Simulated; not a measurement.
The numbers below are computed, except where a source is named.
Species: the phosphorus anion P0.5-. Configuration: [Ne] 3s2 3p(up 2, down 1.5) (fractional occupations, a model configuration).

Code: a radial shooting solver on a logarithmic mesh with Libxc functionals. Model: non-relativistic Kohn-Sham, LDA (Slater exchange, Perdew-Wang correlation), spin-polarised, spherical densities, point nucleus.

Energy parts (eV):
total: -9252.175
kinetic: 9230.970
electron-nucleus: -22116.047
Hartree: 4228.606
exchange-correlation: -595.704

Orbitals (lengths in bohr, moments of r in powers of bohr):
| orbital | occ. | eigenvalue (eV) | <r> | <1/r> | <r^4> |
|---|---|---|---|---|---|
| 1s up | 1 | -2065.457 | 0.1043 | 14.52 | 0.0005519 |
| 1s down | 1 | -2065.403 | 0.1043 | 14.52 | 0.0005519 |
| 2s up | 1 | -167.9755 | 0.5241 | 2.796 | 0.1970 |
| 2s down | 1 | -167.9134 | 0.5240 | 2.796 | 0.1967 |
| 2p up | 3 | -120.2846 | 0.4870 | 2.702 | 0.1951 |
| 2p down | 3 | -120.2071 | 0.4868 | 2.703 | 0.1947 |
| 3s up | 1 | -10.1772 | 1.929 | 0.7148 | 33.59 |
| 3s down | 1 | -9.8110 | 1.934 | 0.7134 | 34.30 |
| 3p up | 2 | -2.0929 | 2.530 | 0.5485 | 135.9 |
| 3p down | 1.5 | -1.7813 | 2.573 | 0.5418 | 151.2 |

The highest occupied level is 3p down at -1.781 eV. Spin moment in Bohr magnetons: 0.5.

Run time: the calculation behind this took 0.09 s on one thread (processor not recorded).
